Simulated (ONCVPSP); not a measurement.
**Configuration tests for Th (Z = 90) (ONCV)**

ONCVPSP 4.0.1 input, shortened (lines: element, Z, core and valence counts, functional; n l f; lmax; l rc ep ncon nbas qcut; lloc lpopt rc5 dvloc0; l nproj debl; icmod fcfact rcfact), PBEsol, scalar-relativistic:

```
  Th 90.00   13    4  -116133      upf
    1    0    2.00
    2    0    2.00
    2    1    6.00
    3    0    2.00
    3    1    6.00
    3    2   10.00
    4    0    2.00
    4    1    6.00
    4    2   10.00
    4    3   14.00
    5    0    2.00
    5    1    6.00
    5    2   10.00
    6    0    2.00
    6    1    6.00
    6    2    2.00
    7    0    1.00
    3
    0    2.70    0.00    3    6    5.70
    1    2.00    0.00    4    7    4.70
    2    3.15    0.00    5    9    3.20
    3    3.15    0.20    5   10    3.50
    4    1    1.75    0.00
    0    2    3.50
    1    2    1.80
    2    3    2.10
    3    1    2.10
    0    0.00    0.00
```

In the f channel the program set the typed energies aside and used -0.361 Ha.

Energies are relative to the spin-unpolarised reference configuration 6s2 6p6 6d2 7s1; without spin polarisation the order of configurations can differ from experiment.

```csv
valence configuration,charge,ΔE all-electron (eV),error AE − PS (meV)
6s2 6p6 6d2 7s0,+2,12.204,-5.9
6s2 6p6 6d1 7s0,+3,31.015,-4.8
```

Question: What are ΔE and the potential's error for 6s2 6p6 6d2.5 7s1.5?

Answer: ΔE = -6.235 eV all-electron; the error (AE − PS) is +0.4 meV.

Question: What are ΔE and the potential's error for 6s2 6p6 6d2 7s2?

Answer: ΔE = -6.931 eV all-electron; the error (AE − PS) is +1.0 meV.

Note: no bound ghost flagged; GHOST(+) flagged for s at 67.8 eV.

Cost: the ONCVPSP run behind this needed 4.8 s of wall time on one thread (processor not recorded).
